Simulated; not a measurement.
Br$_{2}$H$_{2}$InN, SMILES `[NH2][In]([Br])[Br]`. Total charge 0; spin multiplicity 1. In takes the def2 core potential.

Z-matrix (Å, degrees):
```
N
In 1 2.002
H 1 1.010 2 115.9
H 1 1.010 2 115.9 3 130.9
Br 2 2.449 1 120.7 3 -158.7
Br 2 2.449 1 120.8 3 27.8
```

Task: What are the harmonic wavenumbers in cm⁻¹ at PBE0-D4/def2-TZVP (finite differences of forces, unscaled)? (Estimate.)

Result: the program gave: 63, 98, 105, 236, 270, 287, 429, 631, 803, 1547, 3562, 3670.

Task: Is this a minimum?

Result: Yes, all 12 modes are real.

Task: Give the ideal-gas thermochemistry at 298.15 K and 1 bar (rigid rotor, harmonic oscillator; point group Cs, symmetry number 1).

Result: Zero-point energy 70.0 kJ/mol; H(298) − E = 90.9 kJ/mol; entropy 379.9 J/(mol·K), of which translation 179.6, rotation 126.7, vibration 73.6; G(298) − E = -22.4 kJ/mol. Modes under 100 cm⁻¹ are hindered rotations or soft bends, so the harmonic entropy is rough.

Wall times of runs on this molecule (6 atoms): PBE0-D4/def2-TZVP relaxation, 97 s; PBE0-D4/def2-TZVP vibrational analysis, 7.3 min. They ran on 2 threads (processor not recorded). The program was a development build.
